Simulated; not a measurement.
All-electron atom: Xe IV in [Kr] 4d10 5s1 5p4 (not the ground configuration). Calculated with a radial shooting solver on a logarithmic mesh with Libxc functionals: Dirac Kohn-Sham, PBE, spin-unpolarised, spherical densities, point nucleus; open shells are shared between the two j in proportion to 2j + 1.

Unscreened Slater integrals over Kohn-Sham orbitals (cm^-1). Large and small components are both included.

F0(5p3/2,5p3/2): 97750
F2(5p3/2,5p3/2): 53249
F0(5p3/2,5p1/2): 99397
G2(5p3/2,5p1/2): 53885
F0(5p3/2,5s1/2): 104460
G1(5p3/2,5s1/2): 69570
F0(5p3/2,4d5/2): 121360
F2(5p3/2,4d5/2): 35149
G1(5p3/2,4d5/2): 10687
G3(5p3/2,4d5/2): 10179
F0(5p1/2,5p1/2): 101170
F0(5p1/2,5s1/2): 106620
G1(5p1/2,5s1/2): 72906
F0(5p1/2,4d5/2): 125100
G3(5p1/2,4d5/2): 11343
F0(5s1/2,5s1/2): 113370
F0(5s1/2,4d5/2): 137750
G2(5s1/2,4d5/2): 17062
F0(4d5/2,4d5/2): 226060
F2(4d5/2,4d5/2): 114800
F4(4d5/2,4d5/2): 76395

Run time: the calculation behind this needed 0.18 s (wall time) on one thread (processor not recorded).
